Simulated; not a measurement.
Ds, 110 electrons, occupied as [Rn] 5f14 6d9 7s1 (a chosen configuration; the ground configuration is not known). Calculated with a radial shooting solver on a logarithmic mesh with Libxc functionals: Dirac Kohn-Sham, revPBE, spin-unpolarised, spherical densities, finite nucleus; open shells are shared between the two j in proportion to 2j + 1; Fermi nuclear charge, rms radius 6.05 fm (estimated from 0.836 A^(1/3) + 0.57 fm).

Unscreened Slater integrals over Kohn-Sham orbitals (hartree). Large and small components are both included.

integral            value
F0(6d5/2,6d5/2)   0.44977
F2(6d5/2,6d5/2)   0.23105
F4(6d5/2,6d5/2)   0.15181
F0(6d5/2,6d3/2)   0.47082
F2(6d5/2,6d3/2)   0.24212
G2(6d5/2,6d3/2)   0.24066
G4(6d5/2,6d3/2)   0.15879
F0(6d5/2,7s1/2)   0.37865
G2(6d5/2,7s1/2)   0.14598
F0(6d5/2,6p3/2)   0.53294
F2(6d5/2,6p3/2)   0.25211
G1(6d5/2,6p3/2)   0.28316
G3(6d5/2,6p3/2)   0.17651
F0(6d3/2,6d3/2)   0.49503
F2(6d3/2,6d3/2)   0.25743
F0(6d3/2,7s1/2)   0.38976
G2(6d3/2,7s1/2)   0.13082
F0(6d3/2,6p3/2)   0.56901
F2(6d3/2,6p3/2)   0.28281
G1(6d3/2,6p3/2)   0.33612
G3(6d3/2,6p3/2)   0.20937
F0(7s1/2,7s1/2)   0.34064
F0(7s1/2,6p3/2)   0.41757
G1(7s1/2,6p3/2)  0.057087
F0(6p3/2,6p3/2)   0.69280
F2(6p3/2,6p3/2)   0.37877

The run behind this took 0.22 s (wall time) on one thread (processor not recorded).
